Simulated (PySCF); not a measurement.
Order these species by their calculated properties.

Species are written as SMILES; each is one conformer at its optimised geometry, gas phase, non-relativistic unless stated; the electronic structure was computed with PySCF and density fitting.

Dipoles, sizes and rotational constants follow the conformer. The torsions of the flexible species, by atom-mapped SMILES:
- `[OH:1][B:2]([OH:3])[C:4]1=[CH:5][O:6][AlH2-:7][O+:8]=[CH:9]1`: O1–B2–C4–C5 180°, H–O1–B2–O3 -1°, H–O3–B2–O1 0°
- `[CH3:1][O:2][C:3](=[O:4])[c:5]1[o:6][cH:7][c:8]([CH3:9])[p:10]1`: C1–O2–C3–O4 0°, O2–C3–C5–O6 179°
- `[BH3-:1][N+:2]#[C:3][CH2:4][B:5]([F:6])[F:7]`: C3–C4–B5–F6 166°
- `[GeH3:1][GeH2:2][CH:3]1[CH2:4][CH2:5][CH2:6]1`: Ge1–Ge2–C3–C4 -51°
- `[CH3:1][O:2][C:3](=[O:4])[c:5]1[p:6][cH:7][o:8][c:9]1[CH3:10]`: C1–O2–C3–O4 0°, O2–C3–C5–P6 1°
- `[CH3:1][SiH2:2][N:3][C:4]([CH3:5])([CH3:6])[CH3:7]`: C1–Si2–N3–C4 -122°, Si2–N3–C4–C5 -68°
- `[H]/[C:1]=[C:2](\[CH2:3]/[CH:4]=[CH:5]\[Cl:6])[C:7]([NH2:8])=[O:9]`: C1–C2–C3–C4 98°, C2–C3–C4–C5 -102°, C1–C2–C7–N8 -7°, H–N8–C7–C2 178°, H–N8–C7–C2 2°
- `[CH2:1][C:2]([CH3:3])([CH3:4])[NH:5][SiH2:6][CH3:7]`: C1–C2–N5–Si6 -84°, C2–N5–Si6–C7 172°
- `[CH3:1][S:2][C:3]([F:4])[F:5]`: C1–S2–C3–F4 -50°

(1) Rank by HOMO energy, highest first (CAM-B3LYP/def2-SVPD at PBE0-D3(BJ)/def2-SVP geometries).
A. `[CH](C)(C)[GeH2][CH](C)C`
B. `O=C(OC)c1occ(p1)C`
C. `OB(O)C1=C[O][AlH2-][O+]=C1`
D. `[F][GaH2]`

(2) Rank by lowest singlet excitation, highest first (TDDFT CAM-B3LYP/def2-SVPD at PBE0-D3(BJ)/def2-SVP geometries).
A. `[F][GaH2]`
B. `[H][Ge]([H])([CH](C)C)[CH](C)C`
C. `OB(O)C1=C[O][AlH2-][O+]=C1`
D. `COC(=O)C1=PC(C)=CO1`

(3) Rank by smallest rotational constant, highest first (PBE0-D3(BJ)/def2-SVP).
A. `COC(=O)C1=PC(C)=CO1`
B. `[BH3-][N+]#CCB(F)F`
C. `COC(=O)C1=C(C)OC=P1`
D. `[F][GaH2]`
E. `[GeH3][GeH2][CH]1CCC1`

(4) Rank by lowest triplet excitation (Tamm–Dancoff), highest first (TDA CAM-B3LYP/def2-SVPD at PBE0-D3(BJ)/def2-SVP geometries).
A. `COC(=O)c1occ(C)p1`
B. `OB(O)C1=C[O][AlH2-][O+]=C1`
C. `[H][Ge]([H])([CH](C)C)[CH](C)C`
D. `[F][GaH2]`

(5) Give the two extremes of that set in kJ/mol.

(6) Rank by isotropic g value, highest first (unrestricted B3LYP/pcH-1, mean-field spin–orbit at GFN2-xTB geometries).
A. `[SiH2](NC(C)([CH2])C)C` [radical]
B. `C[SiH2][N]C(C)(C)C` [radical]
C. `[H]/[C]=C(\C/C=C\Cl)C(N)=O` [radical]
D. `CS[C](F)F` [radical]

(7) By how much do the two ends of that ranking differ?

Answers

(1) B (-8.41 eV), C (-8.53 eV), A (-8.74 eV), D (-10.44 eV).

(2) B (7.18 eV), A (5.74 eV), D (4.71 eV), C (4.42 eV).

(3) D (9.693 GHz), B (0.990 GHz), E (0.779 GHz), C (0.631 GHz), A (0.562 GHz).

(4) C (7.05 eV), D (5.27 eV), B (3.07 eV), A (2.84 eV).

(5) `COC(=O)c1occ(C)p1`: 274 kJ/mol; `[H][Ge]([H])([CH](C)C)[CH](C)C`: 680 kJ/mol.

(6) B (2.00583), D (2.00450), C (2.00278), A (2.00245).

(7) By 0.00338, between `C[SiH2][N]C(C)(C)C` [doublet state] and `[CH2]C(C)(C)N[SiH2]C` [doublet state].

Timing: 12 timed runs behind this (inputs of 4 to 23 atoms) needed 8 s to 5.8 min of wall time each (median 2.2 min), on 1 to 2 threads of various AMD EPYC and Arm Neoverse processors (where recorded). For example: PBE0-D3(BJ)/def2-SVP geometry optimisation (4 runs, 12 to 18 atoms), 82 s to 3.1 min each on one thread; TDDFT CAM-B3LYP/def2-SVPD (4 runs, 4 to 23 atoms), 8 s to 5.8 min each on 1 to 2 threads. The times give a sense of scale, and aren't a controlled comparison. Some hosts were shared with other jobs, which can slow a run.
